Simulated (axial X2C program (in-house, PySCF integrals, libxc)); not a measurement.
Photoelectron levels of McO⁻ by EOM-IP-CCSD

Computed with an axial X2C code built on PySCF integrals: two-component X2C with atomic mean-field Coulomb and Gaunt terms, Gaussian nuclei, basis Mc dyall-acv3z, O dyall-av3z with contracted cores.

R = 2.028 Å (0.920 times 2.204 Å, the PBE0 minimum at charge -1 for the lowest determinant).

Vertical detachment energies of McO⁻ to the states of McO:

```tsv
Ω of McO	vertical detachment energy (eV)	above lowest (cm⁻¹)	ionised spinor	one-hole weight
1/2	1.060	0	33% O pπ, 26% Mc pπ, 24% O pσ	0.91
3/2	2.216	9324	86% O pπ, 7% Mc pπ	0.89
1/2	2.425	11013	53% O pπ, 25% O pσ, 9% Mc pσ	0.89
1/2	6.323	42454	56% Mc pπ, 16% Mc pσ, 14% O pσ	0.92
```

This point took 16 s on 1 thread of Intel(R) Xeon(R) Processor @ 2.30GHz, on a shared host.

Reference electrons by ω block (each with its −ω partner): 1/2: 34, 3/2: 18, 5/2: 8, 7/2: 2. 12 electrons of McO⁻ correlated (inner shells frozen), 94 natural virtual spinors (a truncated set); levels can be off by some tenths of an eV. Roots sought by Ω: (1/2: 4, 3/2: 3, 5/2: 1); rows need 60 % one-particle weight and stop where some Ω has no more roots. Missing are any skipped roots, higher Ω and states of a further excitation; these come out far too high here and may in truth be low or lowest. T1 of the reference 0.036 (Lee–Taylor). Number of frozen shells: Mc 6 s, 5 p, 4 d, 2 f; O 1 s. Large amplitudes in the reference (orbital relaxation or multireference character) lower the reliability.
